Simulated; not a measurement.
Initial-state core-level shifts of neutral tennessine when its valence configuration changes from [Rn] 5f14 6d10 7s2 7p5. All-electron calculation, scalar-relativistic Kohn-Sham, PBE, spin-unpolarised, spherical densities, point nucleus. Program: a radial shooting solver on a logarithmic mesh with Libxc functionals. Shifts are changes of the shell-averaged eigenvalues in eV (positive: less bound).

valence                     2p       4s      6s      6p
5f14 6d9 7s2 7p6        -5.135   -5.005  -4.666  -4.228
5f14 6d10 7s1.5 7p5.5   -1.192   -1.204  -1.175  -1.141
5f14 6d10 7s1 7p6       -2.365   -2.388  -2.330  -2.261
5f13 6d10 7s2 7p6      -16.048  -16.467  -9.744  -7.336

Cost: 5 timed runs behind this took 0.27 to 0.28 s of wall time each (median 0.28 s), on one thread (processor not recorded).
